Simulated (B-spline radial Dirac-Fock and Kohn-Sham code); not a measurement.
**Radiative decay of the K hole in Cm**

System: the Cm atom in the configuration [Rn] 5f9 6d1 (an excited configuration).

The run's input, task.json:

```json
{"items": [{
  "Z": 96,
  "q": 0,
  "cfg": [[1, 0, 2], [2, 0, 2], [2, 1, 6], [3, 0, 2], [3, 1, 6], [3, 2, 10], [4, 0, 2], [4, 1, 6], [4, 2, 10], [4, 3, 14], [5, 0, 2], [5, 1, 6], [5, 2, 10], [5, 3, 9], [6, 0, 2], [6, 1, 6], [6, 2, 1]],
  "A": 247,
  "rrms": 5.8153,
  "do": ["binding", "quiet", "decay"],
  "holes": ["K", "L1", "L2", "L3", "M1", "M2", "M3", "M4", "M5", "N1", "N2", "N3", "N4", "N5", "N6", "N7"]
}]}
```

Command: `python xray_run.py task.json out`

Model: independent-particle rates on relativistic LDA orbitals of the hole state (multipoles up to L = 3, Coulomb Auger matrix elements, transition energies from Dirac-Fock). Program: a radial atomic solver.

| line | multipole | energy (eV) | rate (s⁻¹) | share (%) |
| --- | --- | --- | --- | --- |
| K-L1 | M1 | 103698.4 | 2.60e+14 | 0.159 |
| K-L2 | E1 | 104578.0 | 4.93e+16 | 30.2 |
| K-L3 | E1 | 109260.6 | 7.74e+16 | 47.3 |
| K-M1 | M1 | 121885.5 | 8.37e+13 | 0.0512 |
| K-M2 | E1 | 122284.1 | 8.88e+15 | 5.43 |
| K-M3 | E1 | 123384.1 | 1.77e+16 | 10.8 |
| K-M4 | E2 | 124003.8 | 3.45e+14 | 0.211 |
| K-M5 | E2 | 124218.9 | 3.84e+14 | 0.235 |
| K-N1 | M1 | 126539.4 | 2.49e+13 | 0.0152 |
| K-N2 | E1 | 126722.0 | 2.25e+15 | 1.37 |
| K-N3 | E1 | 127017.4 | 4.67e+15 | 2.86 |
| K-N4 | E2 | 127306.5 | 1.05e+14 | 0.0641 |
| K-N5 | E2 | 127360.1 | 1.17e+14 | 0.0716 |
| K-O2 | E1 | 127916.1 | 5.65e+14 | 0.346 |
| K-O3 | E1 | 127988.2 | 1.17e+15 | 0.714 |
| K-O5 | E2 | 128110.9 | 2.55e+13 | 0.0156 |
| K-P2 | E1 | 128195.1 | 9.26e+13 | 0.0566 |
| K-P3 | E1 | 128206.2 | 1.65e+14 | 0.101 |

The listed lines hold 100.0 % of the radiative rate. The radiative width is 108 eV in the length form and 110 eV in the velocity form; the two differ because the transition energies are not eigenvalue differences of the potential that gave the orbitals. Kα2/Kα1 is 0.637 and Kβ/Kα is 0.289.

Values without a named source are computed, but for edge energies of neutral atoms, which are taken from tables.
